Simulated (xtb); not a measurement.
xtb input (GFN2-xTB):

```bash
xtb mol.xyz --gfn 2 --sp --chrg 1 --uhf 0
```
mol.xyz:
```
2

Zn    -0.00000000    -0.00000000    -0.74981373
Cl     0.00000000     0.00000000     1.32320071
```

Output:

```
-----------------------------------------------------------
     |                   =====================                   |
     |                           x T B                           |
     |                   =====================                   |
     |                         S. Grimme                         |
     |          Mulliken Center for Theoretical Chemistry        |
     |                    University of Bonn                     |
      -----------------------------------------------------------

   xtb is free software: you can redistribute it and/or modify it under
   the terms of the GNU Lesser General Public License as published by
   the Free Software Foundation, either version 3 of the License, or
   (at your option) any later version.

   xtb is distributed in the hope that it will be useful,
   but WITHOUT ANY WARRANTY; without even the implied warranty of
   MERCHANTABILITY or FITNESS FOR A PARTICULAR PURPOSE.  See the
   GNU Lesser General Public License for more details.

   Cite this work as:
   * C. Bannwarth, E. Caldeweyher, S. Ehlert, A. Hansen, P. Pracht,
     J. Seibert, S. Spicher, S. Grimme, WIREs Comput. Mol. Sci., 2020, 11,
     e01493. DOI: 10.1002/wcms.1493

   for GFN2-xTB:
   * C. Bannwarth, S. Ehlert and S. Grimme., J. Chem. Theory Comput., 2019,
     15, 1652-1671. DOI: 10.1021/acs.jctc.8b01176
   for GFN1-xTB:
   * S. Grimme, C. Bannwarth, P. Shushkov, J. Chem. Theory Comput., 2017,
     13, 1989-2009. DOI: 10.1021/acs.jctc.7b00118
   for GFN0-xTB:
   * P. Pracht, E. Caldeweyher, S. Ehlert, S. Grimme, ChemRxiv, 2019, preprint.
     DOI: 10.26434/chemrxiv.8326202.v1
   for GFN-FF:
   * S. Spicher and S. Grimme, Angew. Chem. Int. Ed., 2020, 59, 15665-15673.
     DOI: 10.1002/anie.202004239

   for ALPB and GBSA implicit solvation:
   * S. Ehlert, M. Stahn, S. Spicher, S. Grimme, J. Chem. Theory Comput.,
     2021, 17, 4250-4261. DOI: 10.1021/acs.jctc.1c00471

   for ddCOSMO and CPCM-X implicit solvation:
   * M. Stahn, S. Ehlert, S. Grimme, J. Phys. Chem. A,
     2023, XX, XXXX-XXXX. DOI: 10.1021/acs.jpca.3c04382

   for DFT-D4:
   * E. Caldeweyher, C. Bannwarth and S. Grimme, J. Chem. Phys., 2017,
     147, 034112. DOI: 10.1063/1.4993215
   * E. Caldeweyher, S. Ehlert, A. Hansen, H. Neugebauer, S. Spicher,
     C. Bannwarth and S. Grimme, J. Chem. Phys., 2019, 150, 154122.
     DOI: 10.1063/1.5090222
   * E. Caldeweyher, J.-M. Mewes, S. Ehlert and S. Grimme, Phys. Chem. Chem. Phys.
     2020, 22, 8499-8512. DOI: 10.1039/D0CP00502A

   for sTDA-xTB:
   * S. Grimme and C. Bannwarth, J. Chem. Phys., 2016, 145, 054103.
     DOI: 10.1063/1.4959605

   in the mass-spec context:
   * V. Asgeirsson, C. Bauer and S. Grimme, Chem. Sci., 2017, 8, 4879.
     DOI: 10.1039/c7sc00601b
   * J. Koopman and S. Grimme, ACS Omega 2019, 4, 12, 15120-15133.
     DOI: 10.1021/acsomega.9b02011

   for metadynamics refer to:
   * S. Grimme, J. Chem. Theory Comput., 2019, 155, 2847-2862
     DOI: 10.1021/acs.jctc.9b00143

   for SPH calculations refer to:
   * S. Spicher and S. Grimme, J. Chem. Theory Comput., 2021, 17, 1701-1714
     DOI: 10.1021/acs.jctc.0c01306

   for ONIOM refer to:
   * C. Plett, A. Katbashev, S. Ehlert, S. Grimme, M. Bursch,
     Phys. Chem. Chem. Phys., 2023, 25, 17860-17868. DOI: 10.1039/D3CP02178E

   for DIPRO refer to:
   * J. Kohn, N. Gildemeister, S. Grimme, D. Fazzi, A. Hansen,
     J. Chem. Phys., 2023, just accepted.

   for PTB refer to:
   * S. Grimme, M. Mueller, A. Hansen, J. Chem. Phys., 2023, 158, 124111.
     DOI: 10.1063/5.0137838

   with help from (in alphabetical order)
   P. Atkinson, C. Bannwarth, F. Bohle, G. Brandenburg, E. Caldeweyher
   M. Checinski, S. Dohm, S. Ehlert, S. Ehrlich, I. Gerasimov, C. Hölzer
   A. Katbashev, J. Kohn, J. Koopman, C. Lavigne, S. Lehtola, F. März, M. Müller,
   F. Musil, H. Neugebauer, J. Pisarek, C. Plett, P. Pracht, F. Pultar,
   J. Seibert, P. Shushkov, S. Spicher, M. Stahn, M. Steiner, T. Strunk,
   J. Stückrath, T. Rose, and J. Unsleber

   ID    Z sym.   atoms
    1   30 Zn     1
    2   17 Cl     2

           -------------------------------------------------
          |                Calculation Setup                |
           -------------------------------------------------

           -------------------------------------------------
          |                 G F N 2 - x T B                 |
           -------------------------------------------------

        Reference                      10.1021/acs.jctc.8b01176
      * Hamiltonian:
        H0-scaling (s, p, d)           1.850000    2.230000    2.230000
        zeta-weighting                 0.500000
      * Dispersion:
        s8                             2.700000
        a1                             0.520000
        a2                             5.000000
        s9                             5.000000
      * Repulsion:
        kExp                           1.500000    1.000000
        rExp                           1.000000
      * Coulomb:
        alpha                          2.000000
        third order                    shell-resolved
        anisotropic                    true
        a3                             3.000000
        a5                             4.000000
        cn-shift                       1.200000
        cn-exp                         4.000000
        max-rad                        5.000000

          ...................................................
          :                      SETUP                      :
          :.................................................:
          :  # basis functions                  14          :
          :  # atomic orbitals                  13          :
          :  # shells                            5          :
          :  # electrons                         8          :
          :  max. iterations                   250          :
          :  Hamiltonian                  GFN2-xTB          :
          :  restarted?                      false          :
          :  GBSA solvation                  false          :
          :  PC potential                    false          :
          :  electronic temp.          300.0000000     K    :
          :  accuracy                    1.0000000          :
          :  -> integral cutoff          0.2500000E+02      :
          :  -> integral neglect         0.1000000E-07      :
          :  -> SCF convergence          0.1000000E-05 Eh   :
          :  -> wf. convergence          0.1000000E-03 e    :
          :  Broyden damping             0.4000000          :
          :  net charge                          1          :
          :  unpaired electrons                  0          :
          ...................................................

 iter      E             dE          RMSdq      gap      omega  full diag
   1     -4.0839829 -0.408398E+01  0.287E+01    1.01       0.0  T
   2     -3.8991812  0.184802E+00  0.148E+01    6.10       1.0  T
   3     -4.3665601 -0.467379E+00  0.167E+01    1.04       1.0  T
   4     -4.5623916 -0.195832E+00  0.487E+00    1.46       1.0  T
   5     -4.5823567 -0.199651E-01  0.254E+00    1.87       1.0  T
   6     -4.5216551  0.607016E-01  0.588E+00    1.30       1.0  T
   7     -4.5867017 -0.650466E-01  0.499E-01    1.76       1.0  T
   8     -4.5866988  0.287317E-05  0.140E-01    1.75       1.0  T
   9     -4.5867050 -0.612641E-05  0.170E-01    1.75       1.0  T
  10     -4.5867092 -0.421695E-05  0.807E-02    1.76       1.0  T
  11     -4.5867147 -0.548052E-05  0.252E-02    1.76       2.8  T
  12     -4.5867116  0.302275E-05  0.580E-02    1.75       1.2  T
  13     -4.5867146 -0.300569E-05  0.883E-03    1.76       8.0  T
  14     -4.5867147 -0.686003E-07  0.976E-05    1.76     724.7  T
  15     -4.5867147 -0.215179E-10  0.581E-05    1.76    1217.8  T

   *** convergence criteria satisfied after 15 iterations ***

         #    Occupation            Energy/Eh            Energy/eV
      -------------------------------------------------------------
         1        2.0000           -1.3322282             -36.2518
         2        2.0000           -0.8334105             -22.6783
         3        2.0000           -0.7574241             -20.6106
         4        2.0000           -0.7574241             -20.6106 (HOMO)
         5                         -0.6928596             -18.8537 (LUMO)
         6                         -0.4132256             -11.2444
         7                         -0.4132256             -11.2444
         8                         -0.2932776              -7.9805
         9                         -0.2928504              -7.9689
       ...                                ...                  ...
        13                          0.0576251               1.5681
      -------------------------------------------------------------
                  HL-Gap            0.0645645 Eh            1.7569 eV
             Fermi-level           -0.7248202 Eh          -19.7234 eV

 SCC (total)                   0 d,  0 h,  0 min,  0.003 sec
 SCC setup                      ...        0 min,  0.000 sec (  5.364%)
 Dispersion                     ...        0 min,  0.000 sec (  2.224%)
 classical contributions        ...        0 min,  0.000 sec (  0.912%)
 integral evaluation            ...        0 min,  0.000 sec ( 12.520%)
 iterations                     ...        0 min,  0.002 sec ( 64.187%)
 molecular gradient             ...        0 min,  0.000 sec ( 11.630%)
 printout                       ...        0 min,  0.000 sec (  2.653%)

         :::::::::::::::::::::::::::::::::::::::::::::::::::::
         ::                     SUMMARY                     ::
         :::::::::::::::::::::::::::::::::::::::::::::::::::::
         :: total energy              -4.583987998807 Eh    ::
         :: gradient norm              0.012147133824 Eh/a0 ::
         :: HOMO-LUMO gap              1.756889363044 eV    ::
         ::.................................................::
         :: SCC energy                -4.586714711322 Eh    ::
         :: -> isotropic ES            0.209231174141 Eh    ::
         :: -> anisotropic ES         -0.004390511548 Eh    ::
         :: -> anisotropic XC          0.001453824447 Eh    ::
         :: -> dispersion             -0.000859958864 Eh    ::
         :: repulsion energy           0.002726712515 Eh    ::
         :: add. restraining           0.000000000000 Eh    ::
         :: total charge               1.000000000000 e     ::
         :::::::::::::::::::::::::::::::::::::::::::::::::::::

           -------------------------------------------------
          |                Property Printout                |
           -------------------------------------------------

    * Orbital Energies and Occupations

         #    Occupation            Energy/Eh            Energy/eV
      -------------------------------------------------------------
         1        2.0000           -1.3322282             -36.2518
         2        2.0000           -0.8334105             -22.6783
         3        2.0000           -0.7574241             -20.6106
         4        2.0000           -0.7574241             -20.6106 (HOMO)
         5                         -0.6928596             -18.8537 (LUMO)
         6                         -0.4132256             -11.2444
         7                         -0.4132256             -11.2444
         8                         -0.2932776              -7.9805
         9                         -0.2928504              -7.9689
        10                         -0.2928504              -7.9689
        11                         -0.2891178              -7.8673
        12                         -0.2891178              -7.8673
        13                          0.0576251               1.5681
      -------------------------------------------------------------
Note: The following floating-point exceptions are signalling: IEEE_DENORMAL
normal termination of xtb
                  HL-Gap            0.0645645 Eh            1.7569 eV
             Fermi-level           -0.7248202 Eh          -19.7234 eV

     #   Z          covCN         q      C6AA      α(0)
     1  30 Zn       0.772     0.516   302.077    41.453
     2  17 Cl       0.772     0.484    85.718    14.163

 Mol. C6AA /au·bohr⁶  :        685.666835
 Mol. C8AA /au·bohr⁸  :      44120.694886
 Mol. α(0) /au        :         55.615891

Wiberg/Mayer (AO) data.
largest (>0.10) Wiberg bond orders for each atom

 ---------------------------------------------------------------------------
     #   Z sym  total        # sym  WBO       # sym  WBO       # sym  WBO
 ---------------------------------------------------------------------------
     1  30 Zn   1.518 --     2 Cl   1.518
     2  17 Cl   1.518 --     1 Zn   1.518
 ---------------------------------------------------------------------------

Topologies differ in total number of bonds
Writing topology from bond orders to xtbtopo.mol

molecular dipole:
                 x           y           z       tot (Debye)
 q only:        0.000       0.000       0.478
   full:       -0.000       0.000       0.080       0.205
molecular quadrupole (traceless):
                xx          xy          yy          xz          yz          zz
 q only:       -2.031       0.000      -2.031       0.000       0.000       4.061
  q+dip:       -3.135       0.000      -3.135       0.000       0.000       6.271
   full:       -2.582      -0.000      -2.582       0.000       0.000       5.165

           -------------------------------------------------
          | TOTAL ENERGY               -4.583987998807 Eh   |
          | GRADIENT NORM               0.012147133824 Eh/α |
          | HOMO-LUMO GAP               1.756889363044 eV   |
           -------------------------------------------------

------------------------------------------------------------------------
------------------------------------------------------------------------
 total:
 SCF:
```
